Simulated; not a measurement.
The phosphorus ion P2+, configuration [Ne] 3s1 3p2 (not the ground configuration). Calculated with a radial shooting solver on a logarithmic mesh with Libxc functionals: non-relativistic Kohn-Sham, SCAN, spin-polarised, spherical densities, point nucleus; open shells are filled with parallel spins first; meta-GGA in the generalised Kohn-Sham scheme.

Normalised radial functions P(r) = r R(r), r in bohr:

```
   r/bohr * 2s up, o 2s down (the largest magnitude, 1.43, reaches the edge; | marks zero, & curves that meet)
 0.006078                             |  &
 0.008711                             |   &
  0.01249                             |     &
   0.0179                             |       &
  0.02565                             |         &
  0.03677                             |           &
   0.0527                             |            &
  0.07554                             |          &
   0.1083                             |      &
   0.1552                          &  |
   0.2224               &             |
   0.3188    *o                       |
    0.457  &                          |
    0.655         &                   |
   0.9388                   &         |
    1.346                          &  |
    1.929                             &
    2.765                             &
    3.963                             &
     5.68                             &
```

2s up: eigenvalue -202.10 eV, 1 radial node at r = 0.142 bohr, <r> = 0.519 bohr, 90 % of the charge inside 0.814 bohr. 2s down: eigenvalue -201.66 eV, 1 radial node at r = 0.142 bohr, <r> = 0.519 bohr, 90 % of the charge inside 0.814 bohr.

The run behind this took 0.13 s of wall time on one thread (processor not recorded).
